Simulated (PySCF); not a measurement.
A species of formula C6H8O4 has this rotational fingerprint, computed with PBE0/pcSseg-1 in PySCF (dipole) on a GFN2-xTB geometry, gas phase:

```
Rotational constants : A = 2167, B = 1173, C = 959.8 MHz
Dipole components    : |μa| = 4.11 D, |μb| = 4.19 D, |μc| = 0.79 D
Inertial defect      : -137.51 u·Å²
κ                    : -0.65
```

Question: Which candidate fits, each taken in the one conformer that was computed?
A. `[CH3:1][C@@H:2]1[O:3][C:4](=[O:5])[C@@H:6]([CH3:7])[O:8][C:9]1=[O:10]` with C1–C2–O3–C4 -160°, C2–O3–C4–O5 -176°, O3–C4–C6–C7 -91°, C4–C6–O8–C9 -39° ((3R,6S)-3,6-dimethyl-1,4-dioxane-2,5-dione)
B. `[CH3:1][C@@H:2]1[O:3][C:4](=[O:5])[C:6](=[O:7])[O:8][C@@H:9]1[CH3:10]` with C1–C2–O3–C4 -84°, C2–O3–C4–O5 -177°, O3–C4–C6–O7 150°, C4–C6–O8–C9 5°
C. `[CH2:1]=[C:2]([CH3:3])[O:4][C:5](=[O:6])[CH2:7][O:8][CH:9]=[O:10]` with C1–C2–O4–C5 32°, C2–O4–C5–O6 -1°, O4–C5–C7–O8 13°, C5–C7–O8–C9 -81°, C7–O8–C9–O10 -3°
D. `[O:1]=[C:2]1[CH2:3][CH2:4][CH2:5][C@H:6]([C:7](=[O:8])[OH:9])[O:10]1` with C5–C6–C7–O8 -111°, C6–C7–O9–H 179°, O1–C2–C3–C4 131°, C2–C3–C4–C5 60°, C3–C4–C5–C6 -23°, C4–C5–C6–C7 94°
E. `[CH3:1][CH2:2][C@@H:3]1[CH2:4][O:5][C:6](=[O:7])[C:8](=[O:9])[O:10]1` with C1–C2–C3–C4 -68°, C2–C3–C4–O5 -59°, C3–C4–O5–C6 -39°, C4–O5–C6–O7 175°, O5–C6–C8–O9 -150°
F. `[CH3:1][O:2][C:3](=[O:4])[C:5](=[O:6])[O:7][CH:8]1[CH2:9][CH2:10]1` with C1–O2–C3–O4 -1°, O2–C3–C5–O6 -26°, C3–C5–O7–C8 179°, C5–O7–C8–C9 -144°

Answer: D. It is O=C1CCC[C@H](C(=O)O)O1, an asymmetric top, point group C1. The candidates at the same level (rigid rotor, commonest isotopes):

```
                      SMILES  A (MHz)  B (MHz)  C (MHz)  μa (D)  μb (D)  μc (D)  Δ (u·Å²)  point group                        rotor
     CC[C@@H]1COC(=O)C(=O)O1     2221     1083    920.4    6.13    0.39    2.19   -145.29           C1               asymmetric top
      O=C1CCC[C@H](C(=O)O)O1     2167     1173    959.8    4.11    4.19    0.79   -137.51           C1               asymmetric top
C[C@@H]1OC(=O)[C@@H](C)OC1=O     2033     1250    914.7    0.26    0.65    2.73   -100.47           C1               asymmetric top
C[C@@H]1OC(=O)C(=O)O[C@@H]1C     2092     1224    978.5    6.48    1.66    0.45   -137.96           C1               asymmetric top
          COC(=O)C(=O)OC1CC1     3813    646.4    589.4    0.24    0.35    0.86    -56.92           C1  near-prolate asymmetric top
           C=C(C)OC(=O)COC=O     2034     1018    755.4    0.11    0.96    1.87    -75.80           C1               asymmetric top
```

`C[C@@H]1OC(=O)[C@@H](C)OC1=O` has B 7 % too high; `C=C(C)OC(=O)COC=O` has C 21 % too low; `COC(=O)C(=O)OC1CC1` has A 76 % too high; `C[C@@H]1OC(=O)C(=O)O[C@@H]1C` has B 4 % too high; `CC[C@@H]1COC(=O)C(=O)O1` has B 8 % too low. No structure here is proved a minimum.

Run times: 6 timed runs behind this (PBE0/pcSseg-1 NMR shielding; inputs of 18 atoms) needed 27 to 99 s of wall time each (median 40 s), on one thread of AMD EPYC 9R14 or Arm Neoverse V1 (where recorded). Some hosts were shared, so the times are rough.
